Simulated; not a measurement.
Reactions of CH₆BNOSi (`CB1O[SiH]1N`).

Calculated with an electronic-structure code (gas phase, PBE0-D4/def2-TZVP geometries, no zero-point term in ΔE). CCSD(T)/CBS is the MP2 limit (def2-TZVPP, def2-QZVPP) plus CCSD(T) − MP2 in def2-TZVPP, frozen cores. This one scheme is used for every species, atoms too. DFT in def2-TZVPP. No spin–orbit coupling; open shells (•) take unrestricted orbitals. Spin–orbit coupling would lower the free atoms: a little for B, C, O, Si. Elements past krypton have def2 core potentials. For Ge, Se, Sn outer-core shells are correlated without core-valence functions, so the limit isn't a true one: a few kJ/mol of doubt a bond, and 10 to 20 or more in all where bonds break to atoms. Scalar relativity is left out up to krypton. Each species was taken in one conformer, which may not be the lowest.

| reaction | r2SCAN-D4 (eV) | PBE-D4 (eV) | B2PLYP (eV) | PBE0-D4 (eV) | CCSD(T)/CBS(def2) (eV) |
| --- | --- | --- | --- | --- | --- |
| `CB1O[SiH]1N` + H₂ → `N[SiH]1BO1` + CH₄ | -0.07 | -0.05 | -0.16 | -0.09 | -0.11 |
| `CB1O[SiH]1N` → B• + C• + 6 H• + N• + O• + Si• | 44.07 | 44.80 | 43.51 | 43.94 | 43.82 |
| `CB1O[SiH]1N` → `B[Si]1(O)CN1` | 2.64 | 2.59 | 2.65 | 2.60 | 2.61 |
| `CB1O[SiH]1N` → `B/N=C(/O)[SiH3]` | 2.19 | 2.05 | 2.13 | 2.19 | 2.28 |
| `CB1O[SiH]1N` → `N[SiH]1BO1` + `[CH2]` (triplet) | 4.92 | 5.21 | 5.02 | 5.12 | 5.10 |
| `CB1O[SiH]1N` + `[Cl][SnH2][SeH]` → `C[Se][SnH2][Cl]` + `N[SiH]1BO1` | 0.70 | 0.67 | 0.66 | 0.69 | 0.63 |
| `CB1O[SiH]1N` + H₂ → `CB1O[SiH2]1` + NH₃ | 0.51 | 0.46 | 0.47 | 0.46 | 0.50 |
| `CB1O[SiH]1N` + GeH₄ → `CB1O[SiH]1[GeH3]` + NH₃ | 0.46 | 0.34 | 0.53 | 0.40 | 0.48 |
| `CB1O[SiH]1N` + CH₃SH → `CSB1O[SiH]1N` + CH₄ | -0.79 | -0.79 | -0.73 | -0.76 | -0.73 |
| `CB1O[SiH]1N` + `N[SiH2][SiH3]` → `CN[SiH2][SiH3]` + `N[SiH]1BO1` | 1.05 | 1.01 | 1.02 | 1.02 | 1.02 |

Largest T1 diagnostic: 0.015, for `B/N=C(/O)[SiH3]`.

Wall-clock times of runs on species here (2 to 13 atoms): PBE-D4/def2-TZVPP single point (17 runs), 0.1 to 6 s each; r2SCAN-D4/def2-TZVPP single point (17 runs), 0.2 to 12 s each; PBE0-D4/def2-TZVP relaxation (17 runs), 0.15 to 87 s each; PBE0-D4/def2-TZVP vibrational analysis (14 runs), 0.15 s to 3.8 min each. They ran on 2 to 4 threads of various AMD EPYC, Arm Neoverse and Intel Xeon processors (where recorded). Some hosts were shared, and the program was a development build.
